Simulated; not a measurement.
Exchange energies: the exact (Fock) value of the Kohn-Sham orbitals and density-functional approximations, as 100 (|E| - |E exact|)/|E exact|, negative where the magnitude is too small. Species: Si2+ [Ne] 3s2; Li2+ 1s1; No49+ [Kr] 4d10 4f7. Method: non-relativistic Kohn-Sham, LDA (Slater exchange, Perdew-Wang correlation), spin-polarised, spherical densities, point nucleus; computed with a radial shooting solver on a logarithmic mesh with Libxc functionals. Every spin shell is full or empty, so the densities are truly spherical. Functionals are evaluated on that one density, not self-consistently.

functional           Si2+       Li2+     No49+
exact (hartree)  -19.7002  -0.921401  -424.511
LDA                 -8.30     -14.18     -4.11
B88                 +0.10      -0.77     -0.07
PBE                 -0.44      -1.98     -0.50
PBEsol              -3.55      -6.25     -1.98
RPBE                +0.19      -0.29     -0.33
PW91                -0.03      -1.68     -0.12
OPTX                +0.04      -0.53     +1.85
WC                  -1.59      -3.94     -0.82
AM05                -7.19     -10.96     -3.81
G96                 +0.15      -0.32     +0.35
EV93                +1.63      +3.84     -0.46
revTPSS             -0.31      +0.05     -1.02
r2SCAN              +0.05      +0.06     -0.30
TASK                -3.04      +0.06     -1.74
MVS                 -0.24      +0.07     -0.06

Run times: 3 timed runs behind this took 0.04 to 0.13 s of wall time each, on one thread (processor not recorded).
